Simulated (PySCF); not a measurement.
A PySCF script (with the pyscf-properties extension) for the NMR shieldings of SMILES C[SiH2][C@@H](C)CCF, C₅H₁₃FSi, on a GFN2-xTB geometry:

```python
import basis_set_exchange as bse
import numpy as np
from pyscf import gto, dft
from pyscf.prop import nmr

atoms = """
C    -2.024288   -1.160832    0.054324
Si   -0.987473   -0.168469   -1.184011
C     0.369679    0.834816   -0.267161
C    -0.245758    2.017395    0.479295
C     1.203801    0.009793    0.714461
C     1.975143   -1.123976    0.061204
F     1.135403   -2.164445   -0.266621
H    -2.871552   -1.621505   -0.443897
H    -1.440082   -1.956091    0.506657
H    -2.414464   -0.532685    0.850795
H    -0.388294   -1.035913   -2.200303
H    -1.837516    0.822627   -1.864352
H     1.056154    1.240377   -1.018867
H    -0.928948    1.670402    1.251683
H    -0.799807    2.656831   -0.203320
H     0.526822    2.618105    0.959819
H     1.931791    0.659983    1.209613
H     0.556393   -0.411217    1.486315
H     2.725388   -1.542302    0.741186
H     2.452461   -0.802216   -0.869856
"""
names = dict.fromkeys(["C", "Si", "F", "H"], "pcSseg-1")
basis = {el: gto.basis.parse(bse.get_basis(n, elements=[el], fmt="nwchem")) for el, n in names.items()}
mol = gto.M(atom=atoms, basis=basis, charge=0, verbose=0)
mf = dft.RKS(mol, xc="PBE0")
mf.grids.level = 2
mf.grids.alignment = dft.numint.BLKSIZE   # the property module wants whole blocks of grid points
mf.conv_tol = 1e-9
mf.kernel()

calc = nmr.RKS(mf)   # GIAO
C = mf.mo_coeff
Co = C[:, mf.mo_occ > 0]
resp = mf.gen_response(singlet=True, hermi=2)
def vind(x):   # induced exchange potential for any number of trial vectors
    d = np.einsum("pi,xij,qj->xpq", C, 2 * x.reshape(-1, C.shape[1], Co.shape[1]), Co, optimize=True)
    return np.einsum("xpq,pi,qj->xij", resp(d - d.transpose(0, 2, 1)), C, Co, optimize=True).ravel()
mo1, _ = nmr.rhf.solve_mo1(calc, with_cphf=vind)
sigma = calc.kernel(mo1)
for i, s in enumerate(sigma):   # ppm
    print("%2d %-2s %9.2f" % (i, mol.atom_pure_symbol(i), np.trace(s) / 3))
```

**Question.** Give the expected output.

**Answer.** 
```
 0 C     198.58
 1 Si    384.38
 2 C     165.68
 3 C     165.56
 4 C     146.51
 5 C      98.83
 6 F     413.47
 7 H      31.73
 8 H      31.41
 9 H      31.71
10 H      27.45
11 H      27.74
12 H      30.91
13 H      30.71
14 H      30.39
15 H      30.51
16 H      30.22
17 H      29.96
18 H      26.70
19 H      27.11
```

These numbers come from an equivalent density-fitted implementation of the same equations, which agrees with the script to about 0.01 ppm for H and up to a few tenths of a ppm for heavy atoms, so last digits may differ.

**Question.** Turn these shieldings into chemical shifts. Scale: ¹³C (σ = 186.93 ppm) and ²⁹Si (σ = 349.16 ppm) and ¹H (σ = 31.72 ppm) vs TMS; CFCl3 for ¹⁹F (σ = 170.95 ppm) (reference shieldings calculated alike).

**Answer.** Averaging equivalent atoms: C 5: 88.1; C 4: 40.4; C 3: 21.4; C 2: 21.2; C 0: -11.7; Si 1: -35.2; F 6: -242.5; H 18: 5.02; H 19: 4.60; H 10: 4.27; H 11: 3.98; H 17: 1.75; H 16: 1.50; H 13/14/15: 1.18; H 12: 0.80; H 7/8/9: 0.10 ppm. Unscaled 19F shifts against computed CFCl3 carry errors that often reach 10 to 50 ppm.

Size and cost of the density-fitted run: 191 basis functions, 43 s wall time on 1 thread of an Arm Neoverse V1, shared host; peak memory 0.86 GiB.
